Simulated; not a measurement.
Two isomers of C3H9ClSi: A = `CC(C)[SiH2]Cl`, B = `CC([SiH3])CCl`.

Gas-phase electronic energies from the program, PBE0-D4/def2-TZVP geometries. CCSD(T)/CBS adds triple-zeta CCSD(T) − MP2 to the extrapolated MP2 energy (def2 sets, frozen cores). DFT in def2-TZVPP. B3LYP here is the variant with VWN-RPA as its local correlation; programs differ in this. Each species was taken in one conformer, which may not be the lowest.

**Question.** Which is lower in electronic energy at CCSD(T)/CBS, and by how much? (Best estimate.)

**Answer.** The program gave: A, by 158.5 kJ/mol.

**Question.** Give E(B) − E(A) in kJ/mol with CCSD/def2-TZVPP, ωB97M-V, B3LYP, B2PLYP, HF/def2-TZVPP, PBE-D4, PBE0-D4. (Best estimate.)

**Answer.** Computed: CCSD/def2-TZVPP 158.3, ωB97M-V 159.7, B3LYP 155.6, B2PLYP 158.0, HF/def2-TZVPP 164.0, PBE-D4 151.5, PBE0-D4 157.2. None reverses the order clearly.

Largest T1 diagnostic: 0.010.

From PBE to PBE0 (25 % exact exchange), in def2-TZVPP and without D4, E(B) − E(A) moves by +5.6 kJ/mol.

Wall-clock times of runs on species here (14 atoms): PBE-D4/def2-TZVPP single point (2 runs), 3 to 3.1 s each; CCSD(T)/def2-TZVPP single point (2 runs), 8.4 to 11 min each. They ran on 4 threads of AMD EPYC 7B13 or Arm Neoverse V2. The hosts were shared, and the program was a development build.
